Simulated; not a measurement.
Calculated with an electronic-structure code (gas phase, PBE0-D4/def2-TZVP geometries, no zero-point term in ΔE). CCSD(T)/CBS adds triple-zeta CCSD(T) − MP2 to the extrapolated MP2 energy (def2 sets, frozen cores). Functionals use def2-TZVPP. For Ge, Se outer-core shells are correlated without core-valence functions, which leaves a few kJ/mol of doubt a bond. Scalar relativity is left out up to krypton. Each species was taken in one conformer, which may not be the lowest.

Consider the formal exchange of groups at the Se–Ge bond: `[F][Ge]([F])([Cl])[SeH]` + `FC1C=N1` → `FC1([SeH])C=N1` + `[F][GeH]([F])[Cl]`.

CCSD(T)/CBS gives +25.7 kcal/mol.

Task: Another level gave +23.7 kcal/mol. Which?
A. r2SCANh/def2-TZVPP
B. LDA (SPW92)/def2-TZVPP
C. PBE-D4/def2-TZVPP
D. BHLYP-D4/def2-TZVPP

Result: B. LDA (SPW92) 23.7, r2SCANh 26.2, PBE-D4 25.2, BHLYP-D4 27.3 kcal/mol.

Largest T1 diagnostic among the species: 0.012.

From PBE to PBE0 (25 % exact exchange), in def2-TZVPP and without D4, ΔE moves by +1.0 kcal/mol. Leaving LDA and LC-ωPBE aside and taking each functional with its dispersion term where it has one, the values, not all of them listed here, spread over 2.7 kcal/mol, from revPBE-D4 to BHLYP-D4. LDA lies −1.3 kcal/mol from PBE without D4. In def2-TZVPP, CCSD(T) changes the Hartree–Fock value by −2.1 kcal/mol (the triples alone add −0.4 kcal/mol) and MP2 changes it by −2.1 kcal/mol.

CCSD(T)/CBS has its own doubt, a few kJ/mol and more with outer-core shells, so smaller differences from it don't rank the levels.

Wall times of runs on species here (5 to 7 atoms): revPBE-D4/def2-TZVPP single point (4 runs), 1.1 to 1.9 s each; PBE-D4/def2-TZVPP single point (4 runs), 1.4 to 2.3 s each; PBE0-D4/def2-TZVP relaxation (4 runs), 13 to 39 s each; PBE0-D4/def2-TZVP vibrational analysis (4 runs), 44 to 93 s each. They ran on 2 to 4 threads of Arm Neoverse V1 (where recorded). Some hosts were shared with other jobs. The program was a development build.
